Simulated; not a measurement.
Species: Ho III. Configuration: [Kr] 4d10 4f11 5s2 5p5 6s1 (not the ground configuration). Method: scalar-relativistic Kohn-Sham, BLYP, spin-polarised, spherical densities, finite nucleus; open shells are filled with parallel spins first (spin-orbit coupling, left out, can overturn this in heavy ions); Fermi nuclear charge, rms radius 5.2022 fm; computed with a radial shooting solver on a logarithmic mesh with Libxc functionals.

Normalised radial functions P(r) = r R(r), r in bohr:

| r | 5s up | 6s down |
|---|---|---|
| 0.003406 | 0.1164 | 0.0437 |
| 0.00458 | 0.1370 | 0.0514 |
| 0.006207 | 0.1556 | 0.0584 |
| 0.008412 | 0.1661 | 0.0623 |
| 0.0114 | 0.1603 | 0.0602 |
| 0.01533 | 0.1291 | 0.0484 |
| 0.02077 | 0.0612 | 0.0229 |
| 0.02815 | -0.0441 | -0.0166 |
| 0.03816 | -0.1672 | -0.0628 |
| 0.0513 | -0.2542 | -0.0954 |
| 0.06952 | -0.2334 | -0.0874 |
| 0.09422 | -0.0482 | -0.0176 |
| 0.1277 | 0.2348 | 0.0886 |
| 0.1717 | 0.3819 | 0.1428 |
| 0.2327 | 0.1658 | 0.0594 |
| 0.3153 | -0.3232 | -0.1245 |
| 0.4274 | -0.5589 | -0.2046 |
| 0.5746 | -0.1609 | -0.0390 |
| 0.7787 | 0.5960 | 0.2427 |
| 1.055 | 1.0397 | 0.3286 |
| 1.43 | 0.8985 | 0.0735 |
| 1.923 | 0.4823 | -0.3442 |
| 2.606 | 0.1546 | -0.6338 |
| 3.532 | 0.0272 | -0.5918 |
| 4.787 | 0.0022 | -0.3268 |
| 6.436 | 0.0001 | -0.1052 |
| 8.723 | 0.0000 | -0.0163 |

5s up: eigenvalue -70.624 eV, 4 radial nodes at r = 0.0251, 0.0995, 0.260, 0.615 bohr, <r> = 1.26 bohr, 90 % of the charge inside 1.82 bohr. 6s down (empty): eigenvalue -16.269 eV, 5 radial nodes at r = 0.0251, 0.0993, 0.258, 0.599, 1.51 bohr, <r> = 3.23 bohr, 90 % of the charge inside 4.62 bohr.

Timing: the calculation behind this needed 0.25 s of wall time on one thread (processor not recorded).
